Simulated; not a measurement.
All-electron atom: neutral berkelium in [Rn] 5f9 7s1 7f1 (not the ground configuration). Method: Dirac Kohn-Sham, PBE, spin-unpolarised, spherical densities, finite nucleus; open shells fill j = l - 1/2 first; Fermi nuclear charge, rms radius 5.82 fm (estimated from 0.836 A^(1/3) + 0.57 fm); computed with a radial shooting solver on a logarithmic mesh with Libxc functionals.

Spin-orbit splittings of the eigenvalues, e(l+1/2) - e(l-1/2), with zeta = 2 splitting/(2l+1) and mean radii in bohr:

shell,occ.,splitting (eV),zeta (eV),<r> j=l-1/2,<r> j=l+1/2
2p,6,4996,3331,0.04177,0.05270
3p,6,1167,778.1,0.1271,0.1467
3d,10,229.4,91.74,0.1260,0.1317
4p,6,312.3,208.2,0.2909,0.3287
4d,10,56.34,22.54,0.3234,0.3344
4f,14,15.33,4.379,0.3190,0.3243
5p,6,78.47,52.31,0.6221,0.7024
5d,10,11.67,4.669,0.7746,0.8025
5f,9,1.448,0.4137,1.222,1.274
6p,6,12.07,8.044,1.492,1.763
7f,1,0.0005432,0.0001552,28.57,28.53

The calculation behind this took 0.32 s of wall time on one thread (processor not recorded).
